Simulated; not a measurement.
## Which is lower?

The two ends of one reaction step of CH6BNS, singlet (PBE0-D4/def2-TZVP).

A:

```csv
atom,x (Å),y (Å),z (Å)
B1,-0.5846,0.2949,-0.2185
N2,0.7746,-0.0464,-1.0722
S3,-1.7902,1.0265,-1.1578
H4,0.5646,0.2779,-2.0159
C5,-0.4209,-0.1510,1.2799
H6,1.5964,0.4403,-0.7189
H7,0.9892,-1.0417,-1.0932
H8,-0.2292,-1.2278,1.3729
H9,-1.3205,0.0742,1.8511
H10,0.4206,0.3531,1.7726
```

B:

```xyz
10
angstrom
B -0.0845 0.1470 -0.1768
N 0.9965 -0.4408 -0.8385
S -1.1504 1.3864 -0.9950
H -0.5372 1.4213 -2.1895
C -0.4418 -0.2248 1.3088
H 1.2648 -0.2357 -1.7846
H 1.5831 -1.1224 -0.3889
H 0.2305 -0.9785 1.7266
H -1.4632 -0.6096 1.3832
H -0.3977 0.6572 1.9546
```

Program: an electronic-structure code. Basis: def2-TZVPP. Cores are frozen in the correlated methods. B3LYP uses VWN-RPA correlation.

(1) Which structure is lower at CCSD(T), and by how much? (Judge from chemistry; the value comes from the calculation.)

No T1 diagnostic of these runs exceeds 0.015.

Results:

(1) By the calculation: B, by 105.6 kJ/mol (electronic energy, against the other). By their contacts, A is CH₆BNS ([CH3][B]([NH3])[S]) and B is CH₆BNS ([CH3][B]([NH2])[SH]).

All methods give the same order:

```
      method  E(B) − E(A) (kJ/mol)
       SPW92                -102.3
      PBE-D4                -102.2
     BLYP-D4                -106.4
   r2SCAN-D4                -106.8
      B97M-V                -106.0
     PBE0-D4                -107.4
    B3LYP-D4                -110.9
  r2SCAN0-D4                -109.7
    BHLYP-D4                -116.8
CAM-B3LYP-D4                -116.4
     wB97X-V                -114.8
     wB97M-V                -110.4
      B2PLYP                -108.0
    PBE-QIDH                -107.7
  RPA on PBE                -107.5
          HF                -123.1
         MP2                -102.9
        CCSD                -110.6
     CCSD(T)                -105.6
```

Labels in which every atom is bracketed show which atoms are joined, not bond orders.

For scale, one of the runs: CCSD(T)/def2-TZVPP, 219 basis functions, launched by `dft run in.yaml --threads 4 --pin off --events-out ev --progress --plain --max-ram 9574MiB`. The run took 65 s on 4 CPU threads of an Intel Xeon (shared host), with 3.3 GiB of host memory at its peak.
